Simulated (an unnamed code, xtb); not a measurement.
## Isomers of CH4Al2N in order of energy

11 gas-phase structures of CH4Al2N, found in a search over its isomers (lower ones may exist). Each was relaxed with GFN2-xTB; where two conformers were screened, the lower at r2SCAN-D4/def2-SVP is listed:

A. `[CH3][Al]1[NH][Al]1`, a doublet
B. a doublet given by its coordinates
C. `C[N]1[Al][AlH]1`, a doublet
D. `[AlH2][C]=[N][AlH2]`, a doublet
E. `[AlH][N+]1=[CH][AlH2-]1`, a doublet
F. a doublet given by its coordinates
G. `[AlH2][N]1[CH][AlH]1`, a doublet
H. `[AlH2]/[C]=[N]\[AlH2]`, a doublet
I. `[AlH2][N]1[CH2][Al]1`, a doublet
J. `[AlH2][N+]1=[C][AlH2-]1`, a doublet
K. `[CH3][Al]1[N][AlH]1`, a doublet

F (Å):

| atom | x (Å) | y (Å) | z (Å) |
| --- | --- | --- | --- |
| C | -3.0071 | 0.7757 | 0.6402 |
| Al | -1.2363 | -0.1200 | 1.2259 |
| Al | -1.7293 | 1.6695 | -0.6293 |
| N | -0.2442 | 0.8180 | 0.0030 |
| H | -3.4971 | 1.3902 | 1.4067 |
| H | -3.7884 | 0.1132 | 0.2469 |
| H | 0.7375 | 0.8682 | -0.2488 |
| H | -1.8371 | 2.7033 | -1.7682 |

Close contacts (Å): C1–Al2 2.07, C1–Al3 2.01, Al2–Al3 2.62, Al2–N4 1.83, Al3–N4 1.82, C1–H5 1.10, C1–H6 1.10, Al3–H8 1.54, N4–H7 1.01.

B (Å):

```yaml
atoms:
  - { symbol: C, position_ang: [0.5925, -0.0038, -1.2720] }
  - { symbol: Al, position_ang: [-1.0526, 1.4479, 0.2221] }
  - { symbol: Al, position_ang: [0.7931, -0.4715, 0.7711] }
  - { symbol: N, position_ang: [-0.2783, 0.8849, -1.3770] }
  - { symbol: H, position_ang: [1.0744, -0.3747, -2.1817] }
  - { symbol: H, position_ang: [1.8727, -1.5840, 0.9893] }
  - { symbol: H, position_ang: [-0.7986, -0.7309, 1.0932] }
  - { symbol: H, position_ang: [0.9959, 1.0598, 1.3309] }
```

Close contacts (Å): C1–Al3 2.11, C1–N4 1.25, Al2–Al3 2.72, Al2–N4 1.86, C1–H5 1.09, Al3–H6 1.57, Al3–H7 1.64, Al3–H8 1.64.

Problem. Make a reasoned guess at their ranking by r2SCAN-D4/def2-SVP single-point energy.

Solution. Calculated order at r2SCAN-D4/def2-SVP: F (0.000), A (0.366), C (1.181), K (1.599), D (1.981), I (2.200), E (2.576), J (2.729), B (2.819), H (2.881), G (3.041) eV.

Energies above the lowest of each column, in eV:

```tsv
structure	GFN2-xTB	HF/STO-3G	r2SCAN-D4/def2-SVP
F	0.370	0.000	0.000
A	0.610	1.377	0.366
C	0.602	2.239	1.181
K	0.511	3.722	1.599
D	0.000	1.528	1.981
I	0.747	1.664	2.200
E	0.863	1.797	2.576
J	0.367	1.252	2.729
B	0.506	2.168	2.819
H	0.329	2.146	2.881
G	0.824	2.459	3.041
```

r2SCAN-D4/def2-SVP puts F lowest; GFN2-xTB picks D. Some further structures that were screened fall inside this span and aren't listed. Flexible structures stand in one conformer each, not always the lowest. Frequencies (PBE0-D3(BJ)/pcseg-1) were run for F alone. Open shells are spin-unrestricted, some with notable spin contamination.

Over these structures GFN2-xTB departs from r2SCAN-D4/def2-SVP by 0.843 eV on average once a common shift is removed. The r2SCAN-D4/def2-SVP energy: about 3.6 s on a shared host (unnamed code).

Hardware for the timed runs behind this: 2 threads of Arm Neoverse V1. The machines were shared with other jobs. The unnamed code was a development build.
